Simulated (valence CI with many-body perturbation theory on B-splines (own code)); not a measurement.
Values are calculated unless marked as measured or tabulated.
Sensitivity of CI+MBPT for No⁷⁰⁺

Level of theory: valence CI with perturbative core correlation (CI+MBPT): four valence electrons over a frozen Dirac-Fock core [Ar] 3d10, a basis of 6 s, 6 p, 5 d, 3 f, 1 g functions for each j, with the one-electron correlation potential Σ1, the two-electron term Σ2, the three-electron term Σ3, Breit, model QED; selected CI, second order for the rest, scaled by the run's own slope (own B-spline code, finite nucleus).

The last digits are not significant, and no measured levels were compared; by estimate large intervals hold to a few tenths of a per cent, small ones and those within an open d or f shell to about a per cent.

The reference run has the lowest level (4s^2 4p1/2^2) J=0 and an ionisation energy of 5753.73 eV. Its largest variational space holds 9998 state functions.

Levels are named by their leading jj configuration (3d3/2^4 stands for four electrons in 3d with j = 3/2), which in mixed levels can hold well under half, so a name can repeat and another be missing.

Changed runs:
A. scale of Σ2 1 → 0.8
B. correlating orbitals by l 3 3 3 2 1 → 4 5 4 1 0
C. core polarisation of operators on → off
D. start configuration 4s2 4p2 → 4s4 (bad on purpose)

Excitation energies of the reference run in cm⁻¹, and shifts in cm⁻¹:

```csv
Level,Reference,A,B,C
(4s^2 4p1/2 4p3/2) J=1,4407100,-758,-281,0
(4s^2 4p1/2 4p3/2) J=2,4458900,-645,+47,0
(4s 4p1/2^2 4p3/2) J=2,5851680,-715,-208,0
(4s 4p1/2^2 4p3/2) J=1,6030290,+391,+175,0
(4s^2 4p1/2 4d3/2) J=2,6468970,-376,+438,0
(4s^2 4p1/2 4d3/2) J=1,6719160,+1801,+1506,0
(4s^2 4p1/2 4d5/2) J=2,7461370,+849,+689,0
(4s^2 4p1/2 4d5/2) J=3,7477420,+593,+1122,0
(4s 4p1/2^2 4d3/2) J=1,7929660,-180,+505,0
(4s 4p1/2^2 4d3/2) J=2,7982850,-94,+869,0
(4s 4p1/2^2 4d5/2) J=3,8888110,+641,+588,0
(4s^2 4p3/2^2) J=2,8907480,-1343,-164,0
Ionisation energy (eV),5753.73,-0.15,-0.09,0
```

No effect on these energies: C.

Run D: It gave no result: a shell was given more electrons than it holds. The program said: "a valence shell holds more than 4l+2 electrons".

Timing: 4 of the runs behind this needed 26 to 28 s of wall time each, on one thread of Arm Neoverse V1. The hosts were shared with other jobs.
